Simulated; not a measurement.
Values are calculated unless marked as measured or tabulated.
All-electron atom: Rg in [Rn] 5f14 6d10 7s1 (a chosen configuration; the ground configuration is not known).

Level of theory: non-relativistic Kohn-Sham, exchange-only B88, spin-polarised, spherical densities, point nucleus; open shells are filled with parallel spins first (spin-orbit coupling, left out, can overturn this in heavy ions); relativity is left out, which matters for an element this heavy (a radial shooting solver on a logarithmic mesh with Libxc functionals).

Energy parts (eV):
part                   energy
total             -1090534.89
kinetic            1090534.89
electron-nucleus  -2585915.49
Hartree             420818.37
exchange            -15972.65

Orbitals (lengths in bohr, moments of r in powers of bohr):
| orbital | occ. | eigenvalue (eV) | <r> |
|---|---|---|---|
| 1s up | 1 | -148355.9 | 0.01361 |
| 1s down | 1 | -148355.9 | 0.01361 |
| 2s down | 1 | -26730.99 | 0.05655 |
| 2s up | 1 | -26730.98 | 0.05655 |
| 2p down | 3 | -26022.80 | 0.04759 |
| 2p up | 3 | -26022.80 | 0.04759 |
| 3s up | 1 | -7173.093 | 0.1388 |
| 3s down | 1 | -7173.092 | 0.1388 |
| 3p up | 3 | -6811.772 | 0.1311 |
| 3p down | 3 | -6811.771 | 0.1311 |
| 3d down | 5 | -6135.819 | 0.1127 |
| 3d up | 5 | -6135.819 | 0.1127 |
| 4s up | 1 | -2005.561 | 0.2869 |
| 4s down | 1 | -2005.559 | 0.2869 |
| 4p up | 3 | -1827.773 | 0.2838 |
| 4p down | 3 | -1827.772 | 0.2838 |
| 4d up | 5 | -1493.360 | 0.2749 |
| 4d down | 5 | -1493.359 | 0.2749 |
| 4f up | 7 | -1022.052 | 0.2534 |
| 4f down | 7 | -1022.052 | 0.2534 |
| 5s up | 1 | -479.3683 | 0.5619 |
| 5s down | 1 | -479.3664 | 0.5619 |
| 5p up | 3 | -401.8934 | 0.5754 |
| 5p down | 3 | -401.8909 | 0.5754 |
| 5d up | 5 | -261.1659 | 0.6081 |
| 5d down | 5 | -261.1625 | 0.6081 |
| 5f up | 7 | -81.8299 | 0.6986 |
| 5f down | 7 | -81.8268 | 0.6986 |
| 6s down | 1 | -70.4779 | 1.191 |
| 6s up | 1 | -70.4592 | 1.192 |
| 6p down | 3 | -45.4428 | 1.300 |
| 6p up | 3 | -45.4381 | 1.302 |
| 6d up | 5 | -7.6948 | 1.805 |
| 6d down | 5 | -7.4988 | 1.774 |
| 7s up | 1 | -3.5703 | 3.764 |
| 7s down | 0 | -2.6012 | 3.781 |

The highest occupied level is 7s up at -3.570 eV. The density falls to 0.001 e/bohr^3 at r = 4.60 bohr.

Cost: the run behind this took 0.4 s (wall time) on one thread (processor not recorded).
